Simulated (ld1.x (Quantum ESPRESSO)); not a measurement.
## What one change does to a pseudopotential (polonium (Po), TM)

polonium (Po), norm-conserving Troullier–Martins (Kleinman–Bylander form), made with ld1.x (Quantum ESPRESSO) 7.5 (PBE, scalar-relativistic). Core [Xe] 4f14 5d10, reference 6s2 6p3 (charge +1). Waves: 6s (bound): rc 1.50 bohr; 6p (bound): rc 1.95 bohr. Local part: all-electron potential smoothed inside 1.25 bohr (lloc = -1). Core correction: none.

Change: all radii scaled by about 1.17 (s 1.74, p 2.28 bohr); local potential all-electron potential smoothed inside 1.46 bohr (lloc = -1).

Cutoffs: the cutoffs (Ry, on a coarse ladder) from which the occupation-weighted sum of valence levels, in a spherical-Bessel basis at the reference potential, stays within 10 and 1 mRy of its value at 400 Ry; they do not see the model core or the augmentation charge, which bear on the density cutoff. Errors are all-electron minus pseudo energies relative to the spin-unpolarised reference configuration.

Problem. How do hardness, ghosts and transferability respond?

Solution. The potential gets softer (55 Ry and 140 Ry → 30 Ry and 55 Ry); both files keep a bound ghost (d, p, s); of the 7 tests that both files solve, the error grows in 2 and shrinks in 4 by more than 15 % and 0.3 meV (median size 7.1 → 10.2 meV). A larger radius leaves more room for a smooth pseudo-wave, so fewer plane waves are needed.

| quantity | base | changed |
| --- | --- | --- |
| cutoff, loose | 55 Ry | 30 Ry |
| cutoff, tight | 140 Ry | 55 Ry |
| loose cutoff by channel (10 mRy a level) | s 35 Ry, p 21 Ry | s 25 Ry, p 8 Ry |
| bound ghosts | s, p, d | s, p, d |
| error for 6s2 6p4, meV [ΔE -9.21 eV] | +5.4 | +3.3 |
| error for 6s2 6p2, meV [ΔE 17.00 eV] | -7.6 | -10 |
| error for 6s2 6p1, meV [ΔE 42.50 eV] | -5.4 | -13 |
| error for 6s2 6p4.3, meV [ΔE -10.59 eV] | +7.1 | +3.8 |
| error for 6s1 6p5, meV [ΔE 2.25 eV] | +26 | +20 |
| error for 6s2 6p3.5, meV [ΔE -5.52 eV] | +2.8 | +2.2 |
| error for 6s2 6p0, meV [ΔE 77.10 eV] | +89 | +83 |

 A true bound ghost makes a file unfit for plane-wave use even where its test errors are small: the radial tests pick states by their node count and pass the ghost by.

Timing: two timed runs behind this took 1.6 s of wall time each, on one thread (processor not recorded).
